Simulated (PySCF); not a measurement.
Computed Raman spectrum (relative Raman activity) of a molecule C₂H₃BF₂O. Geometry optimised at PBE0-D3(BJ)/def2-SVP. The values are those of a single conformer. Calculation: PBE0-D3(BJ)/def2-SVP (PySCF). No scaling factor is applied to the harmonic values.

ν (cm⁻¹): 100 (w), 374 (vw), 576 (vw), 862 (w), 874 (w), 982 (w), 1229 (w), 1340 (m), 1392 (w), 1743 (s), 3193 (vs), 3219 (vs), 3939 (vs) (against the strongest line: vs over 80 %, s over 45 %, m over 15 %, w over 4 %, vw less)

Which molecule gave these data?
A) CC(=O)B(F)F
B) OB(F)/C=C/F
C) O=CB(F)CF
D) FB1OC[C@H]1F

B, OB(F)/C=C/F
